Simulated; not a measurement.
One composition, many first guesses: NH4. Multiplicity 2 throughout.

A. seesaw
B. tetrahedral
C. trigonal monopyramidal
D. square planar
E. square pyramidal with the centre at the apex

Q: Say which proposals end with the intended bond graph after optimisation with frozen-core CCSD(T)/def2-TZVP, unrestricted.

A: A, B, C, E. The others end as: D → separated H3N + H (closest contact H···H 3.7 Å), N.[H].

```
                   first stationary point  ΔE (kcal/mol)
-  --------------------------------------  -------------
A                                 minimum            9.7
B                                 minimum            9.7
C                                 minimum            9.7
D  saddle of order 3 (D4h; square planar)            0.0
E                                 minimum            9.7
```

A symmetric start tends to keep its symmetry and may stop on a saddle point; such points were followed down their imaginary modes. ΔE is the electronic energy of the final structure above the lowest one found. Bonds are judged by distance (1.2 times the sum of covalent radii, 1.32 for bridging hydrogen, 1.5 where pieces are held stiffly; atoms across a flat four-ring of two O, N, S or halogen bridges, and doubly bridged s-block atoms, are not joined). A few starts can't show that the lowest structure is among them. NH4 is a Rydberg radical, and def2-TZVP has no diffuse functions for its unpaired electron: this basis puts NH4 too high against NH3 + H, so neither the 9.7 kcal/mol nor the order of the two should be taken as converged.
D: Which piece holds the spin is not read from the run.
D: Distances between the pieces and their soft modes are only loosely converged.
